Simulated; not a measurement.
Reactions of `F[SiH]([SiH3])I`.

Isolated molecules relaxed with PBE0-D4/def2-TZVP; ΔE leaves out vibrations. CBS: MP2 limit from def2 TZ/QZ plus the TZ coupled-cluster correction, frozen cores. This one scheme is used for every species. Functionals use def2-TZVPP. No spin–orbit coupling; open shells (•) take unrestricted orbitals. Elements past krypton have def2 core potentials. For I outer-core shells are correlated without core-valence functions, which leaves a few kJ/mol of doubt a bond. Each species was taken in one conformer, which may not be the lowest.

```csv
reaction,CCSD/CBS(def2) (kcal/mol),ωB97X-V (kcal/mol)
`F[SiH]([SiH3])I` + H₂S → `F[SiH](S)I` + SiH₄,-15.4,-15.2
`F[SiH]([SiH3])I` → `F[SiH]I`• + `[SiH3]`•,78.6,80.3
`F[SiH]([SiH3])I` + `OCF` → `FCO[SiH3]` + `F[SiH2]I`,-20.0,-18.9
`F[SiH]([SiH3])I` + `FC(Cl)Cl` → `FC([SiH3])(Cl)Cl` + `F[SiH2]I`,4.1,4.6
`F[SiH]([SiH3])I` + CH₄ → `C[SiH](F)I` + SiH₄,-2.6,-2.3
```

Task: Give the CCSD(T)/CBS values in the same order. (Estimate.)

Result: Computed: -15.5, 79.9, -19.2, 3.8, -2.3 kcal/mol.

Largest T1 diagnostic: 0.015, for `[SiH3]`•.

Wall-clock times of runs on species here (3 to 9 atoms): PBE0-D4/def2-TZVPP single point (13 runs), 0.25 to 4.6 s each; PBE0-D4/def2-TZVP vibrational analysis (13 runs), 1.7 s to 2 min each. They ran on 2 to 4 threads of various AMD EPYC and Arm Neoverse processors (where recorded). Some hosts were shared, so the times are rough. The program was a development build.
